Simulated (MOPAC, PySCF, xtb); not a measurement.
Nitrogen placed at different ring positions: biphenyl 2N. All species are isolated molecules in the gas phase. One relaxed conformer stands for each flexible species; it need not be the lowest. Strings in code marks are SMILES.

Quantity: electronic energy of isomers of C10H8N2 relative to `c1ccc(-c2ncccn2)cc1` (C–C–C–N torsion 180°), in kcal/mol. Semi-empirical values (MOPAC) are differences of heats of formation.

Level 1: frozen-core MP2/6-31G* // B3LYP-D3(BJ)/def2-SVP (PySCF)
Level 2: HF/6-31G* // B3LYP-D3(BJ)/def2-SVP (PySCF)
Level 3: GFN2-xTB (xtb)
Level 4: PM6 // B3LYP-D3(BJ)/def2-SVP (MOPAC)

```json
[
 {"species": "`c1cncc(-c2cccnc2)c1` (C–C–C–C torsion 37°)", "level 1": "4.36", "level 2": "8.38", "level 3": "3.73", "level 4": "-2.66"},
 {"species": "`c1cc(-c2ccncc2)ccn1` (C–C–C–C torsion 34°)", "level 1": "4.42", "level 2": "7.89", "level 3": "3.93", "level 4": "-2.70"},
 {"species": "`c1ccc(-c2cncnc2)cc1` (C–C–C–C torsion 37°)", "level 1": "2.60", "level 2": "4.90", "level 3": "1.85", "level 4": "-0.67"},
 {"species": "`c1ccc(-c2ccncc2)nc1` (N–C–C–C torsion 1°)", "level 1": "3.45", "level 2": "6.47", "level 3": "3.46", "level 4": "-1.58"}
]
```
